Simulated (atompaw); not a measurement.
## neptunium (Np): PAW (atompaw) pseudisation with LDA (PW92), scalar-relativistic reference atom.

```json
{
  "Element": "neptunium",
  "Generator": "atompaw 4.2.0.5",
  "Type": "PAW",
  "Functional": "LDA (PW92)",
  "Relativity": "scalar-relativistic",
  "Frozen core": "[Xe] 4f14 5d10",
  "Valence charge": "15",
  "Reference configuration": "5f3.5 6s2 6p6 6d1.5 7s2 7p0",
  "Partial waves": "6s (bound): rc 1.85 bohr; 7s (bound): rc 3.00 bohr; 6p (bound): rc 2.10 bohr; 7p (bound, empty): rc 2.65 bohr; 6d (bound): rc 3.00 bohr; 6d channel at 3.6 Ry: rc 3.00 bohr; 5f (bound): rc 3.00 bohr; 5f channel at 2.85 Ry: rc 3.00 bohr",
  "Local potential": "bessel scheme, radius 2.90 bohr",
  "Core correction": "smooth core density matched at 2.20 bohr",
  "Augmentation charge": "besselshape compensation charge, radius 2.55 bohr; PAW radius 3.00 bohr; waves and projectors: custom rrkj vanderbiltortho"
}
```

Poles of the logarithmic derivatives, all-electron (AE) and pseudo (PS). s: poles at -3.7, 2.3 (AE) and -3.7, 1.9 (PS) Ry. p: poles at -1.6, 4.0 (AE) and -1.6, 4.2 (PS) Ry. d: poles at 0.7 (AE) and 0.8 (PS) Ry. f: poles at -0.4, 3.8 (AE) and -0.3, 4.1 (PS) Ry. Test radius 3.02 bohr.

* Cutoffs needed: 18 Ry and 30 Ry (the cutoffs (Ry, on a coarse ladder) from which the occupation-weighted sum of valence levels, in a spherical-Bessel basis at the reference potential, stays within 10 and 1 mRy of its value at 400 Ry)
* Ghost test: no extra level below or beside the all-electron valence levels (s, p, d, f tested) (spherical-Bessel basis up to 400 Ry, 20 bohr box)
* Lowest eigenvalue of the overlap operator: 0.10 (p channel)
* Overlap eigenvalues printed by atompaw (projector basis): 0.125, 0.201, 0.242, 1.63, 4.68, 16.4, 36.1, 7.72e+04
* Share of each valence orbital outside the PAW sphere: 6s 0 %, 7s 74 %, 6p 3 %, 7p 94 %, 6d 44 %, 5f 3 %

Run time: the atompaw run behind this took 24 s on one thread (processor not recorded).
